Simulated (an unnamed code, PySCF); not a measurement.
Process, species as SMILES: B[NH-] -> [BH-]N
All structures are relaxed separately with B3LYP-D3(BJ) in the unnamed code; no conformer search. One Hartree-Fock reference is unstable in the largest basis.

Quantity: isomerisation energy (electronic energy difference), in kcal/mol. Conventions: valence correlation only, UHF/UKS for unpaired electrons, spin-orbit terms neglected. No relativistic terms. Only the aug- sets hold the full diffuse shells that anions need, so the other rows hang on the basis. CBS marks a two-point X^-3 extrapolation of the correlation energy; Hartree-Fock from the larger set. The bracket is a focal-point correction in the basis named.

```json
[
 {"level": "HF/def2-SVPD", "program": "unnamed code", "isomerisation energy (kcal/mol)": "41.9"},
 {"level": "HF/def2-TZVPPD", "program": "unnamed code", "isomerisation energy (kcal/mol)": "40.4"},
 {"level": "BP86/def2-TZVPD", "program": "PySCF", "isomerisation energy (kcal/mol)": "…"},
 {"level": "wB97X-V/def2-TZVPD", "program": "unnamed code", "isomerisation energy (kcal/mol)": "43.6"},
 {"level": "SCS-MP2/cc-pVDZ", "program": "unnamed code", "isomerisation energy (kcal/mol)": "…"},
 {"level": "CCSD/def2-SVP", "program": "unnamed code", "isomerisation energy (kcal/mol)": "50.7"},
 {"level": "CCSD(T)/def2-SVPD", "program": "unnamed code", "isomerisation energy (kcal/mol)": "43.9"},
 {"level": "RI-MP2/CBS(def2-TZVPPD,def2-QZVPPD)+[CCSD(T)-MP2]/def2-SVPD", "program": "unnamed code", "isomerisation energy (kcal/mol)": "41.9"},
 {"level": "RI-MP2/CBS(aug-cc-pVTZ,aug-cc-pVQZ)+[CCSD(T)-MP2]/aug-cc-pVTZ", "program": "unnamed code", "isomerisation energy (kcal/mol)": "41.0"},
 {"level": "CCSD(T)/CBS(def2-TZVPPD,def2-QZVPPD)", "program": "unnamed code", "isomerisation energy (kcal/mol)": "…"}
]
```

**Question.** Fill in the missing entries.

**Answer.** 
- BP86/def2-TZVPD, isomerisation energy (kcal/mol): 41.5
- SCS-MP2/cc-pVDZ, isomerisation energy (kcal/mol): 54.4
- CCSD(T)/CBS(def2-TZVPPD,def2-QZVPPD), isomerisation energy (kcal/mol): 42.0
